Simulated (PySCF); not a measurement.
Positional isomers: azulene fluoro+boryl. Gas-phase values, no solvent. One relaxed conformer stands for each flexible species; it need not be the lowest. Strings in code marks are SMILES.

Quantity: electronic energy of isomers of C10H8BF relative to `Bc1ccc2c(F)ccccc1-2`, in eV.

A: `Bc1cc(F)cc2cccc-2c1`
B: `Bc1cc2ccccc(F)c-2c1`
C: `Bc1c(F)cc2cccccc1-2`
D: `Bc1cc2cccc(F)cc-2c1`
E: `Bc1cc2ccc(F)ccc-2c1`

### Question
Put the candidates in order of electronic energy of isomers of C10H8BF relative to `Bc1ccc2c(F)ccccc1-2`, lowest first, for PBE-D3(BJ)/def2-TZVP // B3LYP-D3(BJ)/def2-SVP (PySCF).

### Answer
C (0.012 eV), E (0.241 eV), B (0.256 eV), A (0.324 eV), D (0.369 eV)
